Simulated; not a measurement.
Kinetic energies: the exact non-interacting value of the Kohn-Sham orbitals and orbital-free approximations, as 100 (|E| - |E exact|)/|E exact|, negative where the magnitude is too small. Species: N6+ 1s1; H 1s1; Am+ [Rn] 5f7 7s1. Method: non-relativistic Kohn-Sham, exchange-only B88, spin-polarised, spherical densities, point nucleus; computed with a radial shooting solver on a logarithmic mesh with Libxc functionals. Every spin shell is full or empty, so the densities are truly spherical. Functionals are evaluated on that one density, not self-consistently.

| functional | N6+ | H | Am+ |
|---|---|---|---|
| exact (hartree) | 24.4814 | 0.497914 | 27696.0 |
| Thomas-Fermi | -8.32 | -9.18 | -4.35 |
| von Weizsacker | 0.00 | 0.00 | -66.59 |
| TF + vW | +91.68 | +90.82 | +29.06 |
| TF + vW/9 | +2.79 | +1.93 | -0.64 |
| TF + vW/5 | +11.68 | +10.82 | +2.33 |
| revAPBEK | +3.01 | +2.28 | +0.19 |
| Thakkar | +2.47 | +1.75 | -0.81 |
| Pearson | -2.30 | -3.04 | -0.77 |
| PG1 | +55.33 | +53.98 | +11.62 |
| DePristo-Kress | +2.96 | +1.85 | -0.19 |
| Ernzerhof | +6.72 | +5.55 | -0.45 |

Time and hardware: 3 timed runs behind this took 0.06 to 0.36 s of wall time each, on one thread (processor not recorded).
